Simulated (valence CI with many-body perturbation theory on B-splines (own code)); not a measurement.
Ts¹¹²⁺: E2, M1, M2 decay

Method: configuration interaction combined with many-body perturbation theory (CI+MBPT): three valence electrons over a frozen Dirac-Fock core [He], radial functions for each j: 11 s, 11 p, 9 d, 7 f, 5 g, 2 h, 1 i, with the one-electron correlation potential Σ1 (screened to all orders), the two-electron term Σ2, the three-electron term Σ3, Breit, model QED; selected single and double excitations, second order for the rest (own B-spline code, finite nucleus).

The last digits are not significant, and no measured levels were compared; by estimate large intervals hold to a few tenths of a per cent, small ones and those within an open d or f shell to about a per cent. The start configuration was taken from a lighter ion of the sequence.

Lines 1 to 50 of 60 in falling wavelength, among levels below 51425 eV, chosen from the decays that carry over 1 % of a level's rate. Wavelengths and rates use the calculated energies. Electric multipoles are in the length gauge, E1 and E2 with the static RPA response of the core. Weak lines are less certain than strong ones. Lines between different terms over intervals too small for the method are left out, as are lines whose strength nearly cancels.

Levels are named by their leading jj configuration (3d3/2^4 stands for four electrons in 3d with j = 3/2), which in mixed levels can hold well under half, so a name can repeat and another be missing. Letters in brackets count levels of one name in rising energy.

| λ vac (nm) | Upper | Lower | Type | A (s⁻¹) | Branch % |
| --- | --- | --- | --- | --- | --- |
| 0.08949 | (2p1/2^2 4f5/2) J=5/2 | (2p1/2^2 3p1/2) J=1/2 | E2 | 3.39e+13 | 1.4 |
| 0.08935 | (2s^2 4f5/2) J=5/2 | (2s^2 3p1/2) J=1/2 | E2 | 3.08e+13 | 1.2 |
| 0.08928 | (2s 2p1/2 4f5/2) J=5/2 [a] | (2s 2p1/2 3p1/2) J=1/2 [a] | E2 | 2.88e+13 | 1.1 |
| 0.08920 | (2s 2p1/2 4f5/2) J=7/2 | (2s 2p1/2 3p1/2) J=3/2 | E2 | 3.44e+13 | 1.4 |
| 0.08522 | (2s 2p1/2 2p3/2) J=3/2 [a] | (2s 2p1/2^2) J=1/2 | M1 | 1.33e+13 | 50.5 |
| 0.08506 | (2s 2p1/2 2p3/2) J=5/2 | (2s 2p1/2^2) J=1/2 | E2 | 6.83e+11 | 77.2 |
| 0.08395 | (2s^2 2p3/2) J=3/2 | (2s^2 2p1/2) J=1/2 | M1 | 1.12e+13 | 24.6 |
| 0.08395 | (2s^2 2p3/2) J=3/2 | (2s^2 2p1/2) J=1/2 | E2 | 8.71e+11 | 1.9 |
| 0.08381 | (2s 2p3/2^2) J=5/2 | (2s 2p1/2 2p3/2) J=5/2 | M1 | 1.08e+13 | 1.9 |
| 0.08365 | (2s 2p3/2^2) J=5/2 | (2s 2p1/2 2p3/2) J=3/2 [a] | M1 | 8.52e+12 | 1.5 |
| 0.08264 | (2s 2p1/2 2p3/2) J=5/2 | (2s^2 2p1/2) J=1/2 | M2 | 2.00e+11 | 22.6 |
| 0.05925 | (2s 2p1/2 3p1/2) J=1/2 [a] | (2s 2p1/2 2p3/2) J=3/2 [a] | E2 | 2.59e+13 | 1.4 |
| 0.05912 | (2s^2 3p1/2) J=1/2 | (2s^2 2p3/2) J=3/2 | E2 | 3.14e+13 | 7.5 |
| 0.05912 | (2s^2 3p1/2) J=1/2 | (2s^2 2p3/2) J=3/2 | M1 | 8.00e+12 | 1.9 |
| 0.04935 | (2s 2p1/2 3p3/2) J=3/2 [a] | (2s 2p1/2 2p3/2) J=3/2 [b] | E2 | 6.26e+12 | 1.3 |
| 0.04930 | (2s 2p1/2 3p3/2) J=5/2 | (2s 2p1/2 2p3/2) J=3/2 [b] | E2 | 6.33e+12 | 1.9 |
| 0.04928 | (2s 2p1/2 3p3/2) J=3/2 [b] | (2s 2p1/2 2p3/2) J=1/2 | E2 | 9.37e+12 | 1.1 |
| 0.04923 | (2p1/2^2 3p3/2) J=3/2 | (2p1/2^2 2p3/2) J=3/2 | E2 | 2.44e+13 | 2.1 |
| 0.04897 | (2s 2p1/2 3p3/2) J=5/2 | (2s 2p1/2 2p3/2) J=5/2 | E2 | 1.39e+13 | 4.3 |
| 0.04896 | (2s 2p1/2 3p3/2) J=3/2 [a] | (2s 2p1/2 2p3/2) J=3/2 [a] | E2 | 1.77e+13 | 3.5 |
| 0.04893 | (2s 2p1/2 3p3/2) J=3/2 [b] | (2s 2p1/2 2p3/2) J=5/2 | E2 | 1.32e+13 | 1.6 |
| 0.04892 | (2s^2 3p3/2) J=3/2 | (2s^2 2p3/2) J=3/2 | E2 | 2.50e+13 | 5.9 |
| 0.03603 | (2s 2p1/2 4p3/2) J=3/2 [a] | (2s 2p1/2 2p3/2) J=3/2 [a] | E2 | 6.85e+12 | 1.2 |
| 0.03603 | (2s 2p1/2 4p3/2) J=5/2 | (2s 2p1/2 2p3/2) J=5/2 | E2 | 5.53e+12 | 2.0 |
| 0.03600 | (2s^2 4p3/2) J=3/2 | (2s^2 2p3/2) J=3/2 | E2 | 9.70e+12 | 3.0 |
| 0.03578 | (2p1/2^2 4f5/2) J=5/2 | (2p1/2^2 2p3/2) J=3/2 | E2 | 2.68e+13 | 1.1 |
| 0.03565 | (2s 2p1/2 4f7/2) J=7/2 [a] | (2s 2p1/2 2p3/2) J=3/2 [b] | E2 | 2.93e+13 | 1.2 |
| 0.03562 | (2s 2p1/2 4f7/2) J=5/2 | (2s 2p1/2 2p3/2) J=1/2 | E2 | 7.24e+13 | 3.1 |
| 0.03561 | (2s 2p1/2 4f7/2) J=7/2 [b] | (2s 2p1/2 2p3/2) J=3/2 [b] | E2 | 6.12e+13 | 2.6 |
| 0.03561 | (2p1/2^2 4f7/2) J=7/2 | (2p1/2^2 2p3/2) J=3/2 | E2 | 1.08e+14 | 4.6 |
| 0.03558 | (2s^2 4f5/2) J=5/2 | (2s^2 2p3/2) J=3/2 | E2 | 2.71e+13 | 1.1 |
| 0.03545 | (2s 2p1/2 4f7/2) J=7/2 [a] | (2s 2p1/2 2p3/2) J=3/2 [a] | E2 | 8.01e+13 | 3.4 |
| 0.03544 | (2s 2p1/2 4f7/2) J=9/2 | (2s 2p1/2 2p3/2) J=5/2 | E2 | 1.10e+14 | 4.7 |
| 0.03544 | (2s 2p1/2 4f7/2) J=7/2 [b] | (2s 2p1/2 2p3/2) J=5/2 | E2 | 2.50e+13 | 1.1 |
| 0.03541 | (2s^2 4f7/2) J=7/2 | (2s^2 2p3/2) J=3/2 | E2 | 1.10e+14 | 4.7 |
| 0.03110 | (2s 2p1/2 3p3/2) J=3/2 [a] | (2s 2p1/2^2) J=1/2 | E2 | 8.86e+12 | 1.8 |
| 0.03110 | (2s 2p1/2 3p3/2) J=3/2 [a] | (2s 2p1/2^2) J=1/2 | M1 | 5.38e+12 | 1.1 |
| 0.03108 | (2s 2p1/2 3p3/2) J=5/2 | (2s 2p1/2^2) J=1/2 | E2 | 2.32e+13 | 7.1 |
| 0.03091 | (2s^2 3p3/2) J=3/2 | (2s^2 2p1/2) J=1/2 | E2 | 3.14e+13 | 7.4 |
| 0.03091 | (2s^2 3p3/2) J=3/2 | (2s^2 2p1/2) J=1/2 | M1 | 7.14e+12 | 1.7 |
| 0.03071 | (2s 2p1/2 3d3/2) J=3/2 [a] | (2s^2 2p1/2) J=1/2 | E2 | 8.71e+13 | 2.0 |
| 0.03069 | (2s 2p1/2 3d3/2) J=5/2 | (2s^2 2p1/2) J=1/2 | E2 | 2.43e+14 | 11.0 |
| 0.03067 | (2p1/2^2 3d3/2) J=3/2 | (2s 2p1/2^2) J=1/2 | E2 | 3.04e+14 | 11.5 |
| 0.03005 | (2s 2p1/2 3d5/2) J=5/2 [b] | (2s^2 2p1/2) J=1/2 | E2 | 3.23e+14 | 3.0 |
| 0.03004 | (2s 2p1/2 3d5/2) J=3/2 | (2s^2 2p1/2) J=1/2 | E2 | 3.79e+14 | 3.5 |
| 0.03004 | (2p1/2^2 3d5/2) J=5/2 | (2s 2p1/2^2) J=1/2 | E2 | 2.98e+14 | 2.8 |
| 0.02532 | (2s 2p1/2 4p3/2) J=3/2 [a] | (2s 2p1/2^2) J=1/2 | E2 | 5.99e+12 | 1.1 |
| 0.02531 | (2s 2p1/2 4p3/2) J=5/2 | (2s 2p1/2^2) J=1/2 | E2 | 1.14e+13 | 4.0 |
| 0.02520 | (2s^2 4p3/2) J=3/2 | (2s^2 2p1/2) J=1/2 | E2 | 1.48e+13 | 4.6 |
| 0.02520 | (2s^2 4p3/2) J=3/2 | (2s^2 2p1/2) J=1/2 | M1 | 3.42e+12 | 1.1 |

The calculation behind this took 2.1 min of wall time on one thread of Arm Neoverse V1. The host was shared with other jobs.
